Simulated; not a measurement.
Question: All-electron atom: Lr+ in [Rn] 5f14 7s2. Calculated with a radial shooting solver on a logarithmic mesh with Libxc functionals: scalar-relativistic Kohn-Sham, PBE, spin-unpolarised, spherical densities, point nucleus. Some entries of the table are withheld. Estimate them.

| orbital | occ. | eigenvalue (eV) | <1/r> (bohr^-1) | <r^2> (bohr^2) |
|---|---|---|---|---|
| 1s | 2 | -154359.0 | 154.8 | 0.0001855 |
| 2s | 2 | -30207.96 | 36.47 | 0.002731 |
| 2p | 6 | (1) | 27.99 | 0.002641 |
| 3s | 2 | -7895.268 | 13.22 | 0.01760 |
| 3p | 6 | (2) | 10.90 | 0.02000 |
| 3d | 10 | -4954.640 | 9.951 | 0.01686 |
| 4s | 2 | -2143.944 | (3) | 0.07943 |
| 4p | 6 | -1585.328 | 4.888 | 0.09657 |
| 4d | 10 | -1120.987 | 4.401 | 0.1042 |
| 4f | 14 | -660.5867 | 4.059 | 0.09723 |
| 5s | 2 | -507.6775 | 2.694 | 0.3191 |
| 5p | 6 | -327.2808 | (4) | 0.4182 |
| 5d | 10 | -165.9976 | 1.903 | 0.5596 |
| 6s | 2 | -79.0813 | 1.141 | 1.529 |
| 6p | 6 | -37.7328 | 0.8608 | 2.546 |
| 5f | 14 | -19.7167 | 1.347 | 1.194 |
| 7s | 2 | (5) | 0.3933 | 11.31 |
| 6d | 0 | -8.0212 | 0.4817 | 8.401 |
| 7p | 0 | -5.9444 | 0.2743 | 22.72 |

Answer: 
(1) 2p eigenvalue (eV): -23834.69
(2) 3p eigenvalue (eV): -6172.794
(3) 4s <1/r> (bohr^-1): 5.788
(4) 5p <1/r> (bohr^-1): 2.259
(5) 7s eigenvalue (eV): -11.4722

The run behind this took 0.3 s (wall time) on one thread (processor not recorded).
